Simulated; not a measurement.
Values are calculated unless marked as measured or tabulated.
All-electron atom: the polonium ion Po46+ in [Kr] 4d2 (the NIST ground configuration). Level of theory: scalar-relativistic Kohn-Sham, LDA (Slater exchange, VWN5 correlation), spin-polarised, spherical densities, finite nucleus; open shells are filled with parallel spins first (spin-orbit coupling, left out, can overturn this in heavy ions); Fermi nuclear charge, rms radius 5.5628 fm (a radial shooting solver on a logarithmic mesh with Libxc functionals).

Normalised radial functions P(r) = r R(r), r in bohr:

| r | 4p down |
|---|---|
| 0.0007593 | 0.0056 |
| 0.001088 | 0.0100 |
| 0.001547 | 0.0177 |
| 0.002218 | 0.0318 |
| 0.003179 | 0.0567 |
| 0.004557 | 0.1000 |
| 0.006531 | 0.1732 |
| 0.009362 | 0.2904 |
| 0.01331 | 0.4579 |
| 0.01908 | 0.6716 |
| 0.02735 | 0.8582 |
| 0.0392 | 0.8492 |
| 0.05618 | 0.4165 |
| 0.07989 | -0.4491 |
| 0.1145 | -1.2160 |
| 0.1641 | -0.7958 |
| 0.2352 | 0.9146 |
| 0.3372 | 2.0164 |
| 0.4794 | 1.3096 |
| 0.6872 | 0.2950 |
| 0.985 | 0.0175 |

4p down: eigenvalue -2627.6 eV, 2 radial nodes at r = 0.0676, 0.197 bohr, <r> = 0.350 bohr, 90 % of the charge inside 0.499 bohr.

The run behind this needed 0.17 s on one thread (processor not recorded).
